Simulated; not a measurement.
All-electron atom: Fm3+ in [Rn] 5f10 7s1 (not the ground configuration). All-electron calculation, Dirac Kohn-Sham, LDA (Slater exchange, Perdew-Wang correlation), spin-unpolarised, spherical densities, point nucleus; open shells fill j = l - 1/2 first. Program: a radial shooting solver on a logarithmic mesh with Libxc functionals.

Normalised radial functions P(r) = r R(r) (large component), r in bohr:

r,6p1/2,5f5/2,7s1/2
0.002023,0.0351,0.0000,0.0538
0.002374,0.0405,0.0000,0.0570
0.002764,0.0466,0.0000,0.0596
0.003243,0.0540,0.0000,0.0618
0.003776,0.0622,0.0000,0.0630
0.004395,0.0717,0.0000,0.0631
0.005158,0.0832,0.0000,0.0616
0.006005,0.0956,0.0001,0.0582
0.006991,0.1096,0.0001,0.0526
0.008203,0.1257,0.0001,0.0440
0.00955,0.1422,0.0002,0.0327
0.01121,0.1600,0.0004,0.0177
0.01305,0.1763,0.0007,0.0004
0.01519,0.1905,0.0012,-0.0192
0.01782,0.2009,0.0021,-0.0411
0.02075,0.2036,0.0035,-0.0614
0.02435,0.1954,0.0059,-0.0795
0.02835,0.1735,0.0096,-0.0905
0.033,0.1350,0.0154,-0.0919
0.03873,0.0747,0.0250,-0.0800
0.04509,0.0000,0.0391,-0.0541
0.05249,-0.0859,0.0598,-0.0149
0.06159,-0.1766,0.0915,0.0358
0.0717,-0.2458,0.1333,0.0838
0.08415,-0.2789,0.1918,0.1205
0.09796,-0.2536,0.2615,0.1284
0.114,-0.1633,0.3425,0.1006
0.1338,-0.0068,0.4328,0.0329
0.1558,0.1688,0.5105,-0.0536
0.1814,0.3191,0.5630,-0.1344
0.2128,0.3870,0.5686,-0.1771
0.2478,0.3218,0.5069,-0.1511
0.2908,0.1144,0.3586,-0.0511
0.3385,-0.1616,0.1403,0.0832
0.3941,-0.4198,-0.1352,0.2025
0.4625,-0.5582,-0.4495,0.2499
0.5384,-0.4900,-0.7256,0.1870
0.6318,-0.2071,-0.9454,0.0203
0.7355,0.1864,-1.0579,-0.1757
0.8562,0.5863,-1.0703,-0.3319
1.005,0.8976,-0.9911,-0.3836
1.17,1.0267,-0.8559,-0.2978
1.362,0.9910,-0.6923,-0.0973
1.598,0.8234,-0.5172,0.1818
1.86,0.6069,-0.3669,0.4418
2.183,0.3844,-0.2369,0.6412
2.542,0.2174,-0.1442,0.7194
2.959,0.1062,-0.0801,0.6834
3.472,0.0418,-0.0383,0.5512
4.042,0.0142,-0.0166,0.3851
4.706,0.0039,-0.0062,0.2291
5.522,0.0007,-0.0018,0.1095
6.429,0.0001,-0.0004,0.0443
7.544,0.0000,-0.0001,0.0134
8.783,0.0000,0.0000,0.0033

6p1/2: eigenvalue -70.979 eV, 4 radial nodes at r = 0.0451, 0.135, 0.310, 0.687 bohr, <r> = 1.35 bohr, 90 % of the charge inside 1.93 bohr. 5f5/2: eigenvalue -42.609 eV, 1 radial node at r = 0.367 bohr, <r> = 1.02 bohr, 90 % of the charge inside 1.60 bohr. 7s1/2: eigenvalue -26.974 eV, 6 radial nodes at r = 0.0131, 0.0551, 0.142, 0.309, 0.642, 1.44 bohr, <r> = 2.83 bohr, 90 % of the charge inside 3.98 bohr.

Timing: the calculation behind this needed 0.3 s of wall time on one thread (processor not recorded).
